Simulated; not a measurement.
cis-Cu(acnac)2 (C10H16CuN2O2) was relaxed with PBE-D4 (def2-SVP) in these states: charge +1 triplet, charge -1 singlet, neutral doublet. The geometries follow in no particular order.

A:

```csv
atom,x (Å),y (Å),z (Å)
Cu1,-0.578,-0.104,-0.335
O2,0.499,1.856,-0.231
C3,0.061,2.797,0.491
C4,0.925,4.068,0.530
C5,-1.120,2.800,1.283
C6,-2.022,1.712,1.469
C7,-3.198,1.954,2.407
N8,-1.930,0.538,0.858
H9,0.489,4.896,1.128
H10,1.926,3.817,0.944
H11,1.100,4.424,-0.507
H12,-1.336,3.716,1.855
H13,-2.927,2.625,3.248
H14,-3.572,0.999,2.833
H15,-4.047,2.435,1.869
H16,-2.660,-0.105,1.188
O17,0.374,-1.775,0.806
C18,1.023,-2.681,0.210
C19,1.672,-3.744,1.113
C20,1.233,-2.815,-1.189
C21,0.827,-1.893,-2.199
C22,1.366,-2.141,-3.603
N23,0.067,-0.828,-1.988
H24,2.176,-4.563,0.558
H25,2.414,-3.252,1.778
H26,0.899,-4.181,1.780
H27,1.839,-3.672,-1.525
H28,1.476,-3.225,-3.816
H29,2.370,-1.679,-3.733
H30,0.694,-1.703,-4.372
H31,-0.040,-0.276,-2.849
```

B:

```xyz
31

Cu    0.0218    0.0209    0.0017
O    -0.3556   -1.6160   -1.0100
C     0.2812   -2.1261   -1.9865
C    -0.2738   -3.4042   -2.5557
C     1.4661   -1.5535   -2.5448
C     2.0871   -0.3562   -2.0951
C     3.3407    0.1241   -2.7860
N     1.5953    0.3543   -1.0850
H     0.3201   -3.7886   -3.4036
H    -0.3159   -4.1718   -1.7560
H    -1.3199   -3.2344   -2.8829
H     1.9340   -2.0806   -3.3867
H     3.6572   -0.5568   -3.5956
H     4.1736    0.2093   -2.0578
H     3.1768    1.1307   -3.2236
H     2.1624    1.1895   -0.8827
O    -1.5764   -0.5104    1.0060
C    -2.1499    0.0754    1.9793
C    -3.3716   -0.5990    2.5433
C    -1.6946    1.3089    2.5404
C    -0.5571    2.0386    2.0989
C    -0.1982    3.3293    2.7952
N     0.2027    1.6158    1.0935
H    -3.8319   -0.0293    3.3698
H    -4.1154   -0.7451    1.7337
H    -3.0958   -1.6118    2.9024
H    -2.2690    1.7256    3.3782
H    -0.9274    3.5957    3.5805
H    -0.1524    4.1632    2.0648
H     0.8028    3.2445    3.2670
H     0.9832    2.2579    0.8971
```

C:

```xyz
31

Cu    0.004   -0.009    0.004
O     0.399   -1.770   -0.790
C     0.898   -2.010   -1.943
C     1.081   -3.481   -2.265
C     1.276   -1.041   -2.896
C     1.154    0.356   -2.701
C     1.601    1.283   -3.815
N     0.667    0.898   -1.592
H     1.507   -3.651   -3.271
H     1.743   -3.943   -1.504
H     0.103   -3.998   -2.187
H     1.693   -1.391   -3.849
H     2.002    0.730   -4.683
H     2.389    1.976   -3.450
H     0.751    1.907   -4.164
H     0.653    1.924   -1.623
O    -0.590   -1.069    1.557
C    -1.084   -0.634    2.654
C    -1.446   -1.709    3.661
C    -1.306    0.720    2.979
C    -1.004    1.805    2.119
C    -1.289    3.213    2.604
N    -0.479    1.651    0.910
H    -1.889   -1.299    4.587
H    -2.158   -2.422    3.196
H    -0.538   -2.292    3.917
H    -1.740    0.951    3.961
H    -1.759    3.223    3.604
H    -1.964    3.738    1.896
H    -0.348    3.800    2.658
H    -0.327    2.544    0.426
```

Q: Judge from the bond lengths which geometry belongs to which state (an estimate).

A: A is the charge -1 singlet (Cu1–O2 2.239 Å, Cu1–O17 2.237 Å, Cu1–N8 1.913 Å); B is the charge +1 triplet (Cu1–O2 1.961 Å, Cu1–O17 1.961 Å, Cu1–N8 1.941 Å); C is the neutral doublet (Cu1–O2 1.972 Å, Cu1–O17 1.972 Å, Cu1–N8 1.952 Å).

At PBE-D4/def2-SVP the highest occupied level of the relaxed charge -1 singlet lies above zero (up to 1.34 eV). By energy differences its removal costs 0.97 eV (each at its own geometry, to the charge 0 doublet, at PBE0-D4/def2-TZVP), and other spins of that charge weren't run. The name describes the doublet; other states may take another shape.

Time and hardware: 3 timed runs behind this (PBE-D4/def2-SVP relaxation; inputs of 31 atoms) needed 19 s to 2.6 min of wall time each, on one NVIDIA H100 GPU, with 2 threads of AMD EPYC 7R13. Launch command: `dft run in.yaml --threads 2 --pin off --events-out ev --progress --plain --max-ram 32768MiB --backend cuda --devices 0, --max-vram 18GiB`. The hosts and some GPUs were shared, and the program was a development build.
